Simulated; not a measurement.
Species: Tc XXIX. Configuration: [Ne] 3s2 3p3.

Calculated with a radial shooting solver on a logarithmic mesh with Libxc functionals: Dirac Kohn-Sham, BP86, spin-unpolarised, spherical densities, finite nucleus; open shells fill j = l - 1/2 first; Fermi nuclear charge, rms radius 4.4112 fm.

Energy parts (eV):
total: -101439.403
kinetic: 105975.059
electron-nucleus: -222116.435
Hartree: 17007.635
exchange-correlation: -2305.661

Orbitals (lengths in bohr, moments of r in powers of bohr; <r^-3> diverges for s and p1/2):
orbital  occ.  eigenvalue (eV)     <r^2>  <r^-3>
1s1/2       2        -22254.27  0.001585       -
2s1/2       2        -4318.390   0.02559       -
2p1/2       2        -4100.879   0.01921       -
2p3/2       4        -3979.733   0.02048    2656
3s1/2       2        -1619.666    0.1521       -
3p1/2       2        -1542.802    0.1420       -
3p3/2       1        -1514.426    0.1474   632.1

The highest occupied level is 3p3/2 at -1514.4 eV. For comparison, the ionisation energy in NIST's Atomic Spectra Database is 1559 eV (semi-empirical). In exact Kohn-Sham theory the highest level is minus the ionisation energy, but local and semilocal functionals leave it too shallow, through self-interaction and a potential that decays too fast; potentials with the right tail come closer. The electron density at the nucleus is 1.008e+05 e/bohr^3. Summed over all electrons, <r^2> = 0.9102 bohr^2, which gives a Langevin (diamagnetic) susceptibility term of -0.721 x 10^-6 cm^3/mol. The density falls to 0.001 e/bohr^3 at r = 0.98 bohr.

Beside tabulated values, note that spin-unpolarised runs miss the spin-polarisation part of the exchange energy of open shells.

The run behind this needed 0.05 s on one thread (processor not recorded).
